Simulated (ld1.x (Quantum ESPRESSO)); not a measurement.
# Building the RRKJ potential for H (Z = 1) (LDA (PZ), non-relativistic).

ld1.x (Quantum ESPRESSO) 7.5 was run on this input:

```
&input
   title='H', zed=1., rel=0, dft='PZ', iswitch=3,
   config='1s1 2p-2',
   nld=2, rlderiv=1.05, eminld=-2.0, emaxld=5.0, deld=0.02
 /
 &inputp
   pseudotype=2, tm=.false., rho0=0.01, lloc=-2, rcloc=0.90,
   nlcc=.false.,
   file_pseudopw='H.UPF', file_wfcaegen='ae.wfc', file_wfcncgen='nc.wfc', file_beta='beta', file_chi='chi'
 /
2
1S  1  0   1.00   0.00  0.95  0.95  0.0
2P  2  1  -2.00   0.45  0.95  0.95  0.0
 &test
   configts(1)='1s1'
 /
```

Command:

```bash
ld1.x < H.in > H.out
```

The program printed (shortened: banner, matrices, multipoles, cross overlaps and the repeated all-electron block are left out):

```
Program LD1 v.7.5
     --------------------------- All-electron run ----------------------------

     H

     atomic number is  1.00
     dft =PZ   lsd =0 sic =0 latt =0  beta=0.20 tr2=1.0E-14
     Exchange-correlation= PZ
                           (   1   1   0   0   0   0   0)
     mesh = 929 r(mesh) =  99.48432 a.u. xmin = -7.00 dx = 0.01250
     1 Ry =  13.60569312 eV

     n l     nl                  e(Ry)          e(Ha)          e(eV)
     1 0     1S 1( 1.00)        -0.4673        -0.2337        -6.3583

     final scf error:  5.8E-15 reached in  16 iterations

     Etot =      -0.891787 Ry,      -0.445894 Ha,     -12.133381 eV

     Ekin =       0.849662 Ry,       0.424831 Ha,      11.560243 eV
     Encl =      -1.841588 Ry,      -0.920794 Ha,     -25.056076 eV
     Eh   =       0.565562 Ry,       0.282781 Ha,       7.694865 eV
     Exc  =      -0.465424 Ry,      -0.232712 Ha,      -6.332414 eV

     normalization and overlap integrals

     s(1S/1S) =  1.000000  <r> =   1.6733  <r2> =    3.8158  r(max) =   1.0513

     ------------------------ End of All-electron run ------------------------

     --------------------- Generating NC pseudopotential ---------------------

      Generating local potential from pseudized AE potential:
      Matching radius rcloc =   0.9000
      Enforcing V''(0)=0 (lloc=-2)

      Local pseudo, rcloc= 0.905 Estimated cut-off energy=    35.14 Ry

      Wfc   1S  rcut= 0.951  Estimated cut-off energy=       48.67 Ry
      Using 4 Bessel functions for this wfc, rho(0) = 0.010
      This function has    0 nodes for 0 < r <    0.951

      Wfc   2P  rcut= 0.951  Estimated cut-off energy=      185.03 Ry
      This function has    0 nodes for 0 < r <    0.951

     ------------------- End of pseudopotential generation -------------------

     Computing logarithmic derivative in   1.04474
     Computing logarithmic derivative in   1.04474
     Computing the partial wave expansion
     R is outside the sphere for l=    0 j= 0.00
     R is outside the sphere for l=    1 j= 0.00

     ---------------------- Testing the pseudopotential ----------------------

     H

     atomic number is  1.00   valence charge is  1.00
     dft =PZ   lsd =0 sic =0 latt =0  beta=0.20 tr2=1.0E-14
     mesh = 929 r(mesh) =  99.48432 xmin = -7.00 dx = 0.01250

     n l     nl             e AE (Ry)        e PS (Ry)    De AE-PS (Ry)
     1 0     1S   1( 1.00)       -0.46732       -0.46732        0.00000

     eps = 2.1E-21  iter =  1

     Etot =      -0.891787 Ry,      -0.445894 Ha,     -12.133381 eV
     Etotps =    -0.889842 Ry,      -0.444921 Ha,     -12.106921 eV

     Ekin =       1.000717 Ry,       0.500359 Ha,      13.615450 eV
     Encl =      -1.579874 Ry,      -0.789937 Ha,     -21.495282 eV
     Ehrt =       0.563254 Ry,       0.281627 Ha,       7.663458 eV
     Ecxc =      -0.464285 Ry,      -0.232143 Ha,      -6.316922 eV
     Epseu=      -0.409654 Ry,      -0.204827 Ha,      -5.573625 eV

     ---------------------- End of pseudopotential test ----------------------
```

Generation and configuration tests took about 0.21 s on one core of a shared server CPU.

Transferability test of the new file with ld1.x, input:

```
&input
   title='H', zed=1., rel=0, dft='PZ', iswitch=2,
   config='1s1 2p-2'
 /
 &test
   file_pseudo='H.UPF', nconf=4,
   configts(1)='1s1',
   configts(2)='1s0.5',
   configts(3)='1s1', lsdts(3)=1,
   configts(4)='1s0.5', lsdts(4)=1
 /
```

```bash
ld1.x < H.test.in > H.test.out
```

Pseudopotential blocks of its output, shortened (energy terms left out):

```
     ---------------------- Testing the pseudopotential ----------------------

     n l     nl             e AE (Ry)        e PS (Ry)    De AE-PS (Ry)
     1 0     1S   1( 1.00)       -0.46732       -0.46732       -0.00000

     eps = 1.0E-15  iter = 12

     Etot =      -0.891787 Ry,      -0.445894 Ha,     -12.133381 eV
     Etotps =    -0.889842 Ry,      -0.444921 Ha,     -12.106921 eV

     ---------------------- End of pseudopotential test ----------------------

          ---------------------- Testing the pseudopotential ----------------------

     n l     nl             e AE (Ry)        e PS (Ry)    De AE-PS (Ry)
     1 0     1S   1( 0.50)       -0.90668       -0.90514       -0.00154

     eps = 1.7E-15  iter =  7

     Etot =      -0.550405 Ry,      -0.275203 Ha,      -7.488647 eV
     Etotps =    -0.548745 Ry,      -0.274372 Ha,      -7.466054 eV
     dEtot_ae =       0.341382 Ry
     dEtot_ps =       0.341097 Ry,   Delta E=       0.000284 Ry

     ---------------------- End of pseudopotential test ----------------------

          ---------------------- Testing the pseudopotential ----------------------

     n l     nl             e AE (Ry)        e PS (Ry)    De AE-PS (Ry)
     1 0     1S   1( 1.00)       -0.53831       -0.53842        0.00011
     1 0     1S   2( 0.00)       -0.16665       -0.16743        0.00078

     eps = 8.8E-15  iter = 10

     Etot =      -0.957701 Ry,      -0.478850 Ha,     -13.030185 eV
     Etotps =    -0.955458 Ry,      -0.477729 Ha,     -12.999674 eV
     dEtot_ae =      -0.065914 Ry
     dEtot_ps =      -0.065616 Ry,   Delta E=      -0.000298 Ry

     ---------------------- End of pseudopotential test ----------------------

          ---------------------- Testing the pseudopotential ----------------------

     n l     nl             e AE (Ry)        e PS (Ry)    De AE-PS (Ry)
     1 0     1S   1( 0.50)       -0.98124       -0.97934       -0.00191
     1 0     1S   2( 0.00)       -0.63617       -0.63661        0.00044

     eps = 7.6E-15  iter =  9

     Etot =      -0.578855 Ry,      -0.289427 Ha,      -7.875719 eV
     Etotps =    -0.576943 Ry,      -0.288472 Ha,      -7.849713 eV
     dEtot_ae =       0.312932 Ry
     dEtot_ps =       0.312899 Ry,   Delta E=       0.000033 Ry

     ---------------------- End of pseudopotential test ----------------------
```
